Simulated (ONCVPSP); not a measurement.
Pseudopotential generation for As (Z = 33): ONCV, PBEsol, scalar-relativistic.

As, optimised norm-conserving Vanderbilt (ONCV), made with ONCVPSP 4.0.1 (PBEsol, scalar-relativistic). Core [Ar] 3d10, reference 4s2 4p3. Waves: 4s: rc 1.40 bohr, ncon 4, nbas 9, qcut 6 1/bohr, 2 projectors, debl 2.7 Ha; 4p: rc 2.20 bohr, ncon 3, nbas 7, qcut 3 1/bohr, 2 projectors, debl 3.9 Ha. Local part: polynomial inside 1.00 bohr (lpopt 3, dvloc0 0 Ha). Core correction: none.

Calculated quality:

- Cutoffs needed: 10 Ha and 28 Ha (the cutoffs (Ha) at which the residual kinetic energy of the hardest occupied pseudo-wave falls to 1 and 0.1 mHa per electron)
- Ghost test: no bound ghost flagged; GHOST(+) flagged for s at 90.6 eV, p at 160.1 eV
- Largest excitation error: -131 meV (all-electron minus pseudo) for 4s2 4p0, out of 4 test configurations

Generation and tests took about 2.9 s on one core of a shared server CPU.
